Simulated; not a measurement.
The numbers below are computed, except where a source is named.
Nd2+, configuration [Kr] 4d10 4f4 5s2 5p5 5f1 (not the ground configuration).

Level of theory: Dirac Kohn-Sham, PBEsol, spin-unpolarised, spherical densities, finite nucleus; open shells fill j = l - 1/2 first; Fermi nuclear charge, rms radius 4.9123 fm (a radial shooting solver on a logarithmic mesh with Libxc functionals).

Energy parts (hartree):
| part | energy |
|---|---|
| total | -9624.0788 |
| kinetic | 10377.1430 |
| electron-nucleus | -23475.6191 |
| Hartree | 3693.3302 |
| exchange-correlation | -218.9329 |

Orbitals (lengths in bohr, moments of r in powers of bohr):
orbital  occ.  eigenvalue (hartree)   <1/r>      <r>
1s1/2       2             -1593.419   66.02  0.02364
2s1/2       2             -258.2580   15.63   0.1005
2p1/2       2             -244.4142   15.61  0.08423
2p3/2       4             -225.3142   14.03  0.09064
3s1/2       2             -56.59648   5.661   0.2661
3p1/2       2             -50.67831   5.577   0.2557
3p3/2       4             -46.86584   5.180   0.2682
3d3/2       4             -36.54499   5.051   0.2395
3d5/2       6             -35.72041   4.951   0.2434
4s1/2       2             -11.84362   2.352   0.6077
4p1/2       2              -9.61083   2.247   0.6242
4p3/2       4              -8.78353   2.114   0.6526
4d3/2       4              -5.11237   1.893   0.7021
4d5/2       6              -4.96637   1.860   0.7123
4f5/2       4              -0.81309   1.291    1.029
4f7/2       0              -0.79754   1.277    1.041
5s1/2       2              -2.22418  0.9145    1.453
5p1/2       2              -1.61313  0.8125    1.617
5p3/2       3              -1.49335  0.7687    1.695
5d3/2       0              -0.68703  0.5491    2.338
5d5/2       0              -0.67488  0.5405    2.373
5f5/2       1              -0.22766  0.2111    5.811
5f7/2       0              -0.22727  0.2110    5.825
6s1/2       0              -0.60737  0.3686    3.492

The highest occupied level is 5f5/2 at -6.195 eV. The configuration is held as typed, so some empty levels lie below it. Summed over all electrons, <r^2> = 74.63 bohr^2, which gives a Langevin (diamagnetic) susceptibility term of -59.1 x 10^-6 cm^3/mol. The density falls to 0.001 e/bohr^3 at r = 3.91 bohr.

Cost: the run behind this needed 0.24 s on one thread (processor not recorded).
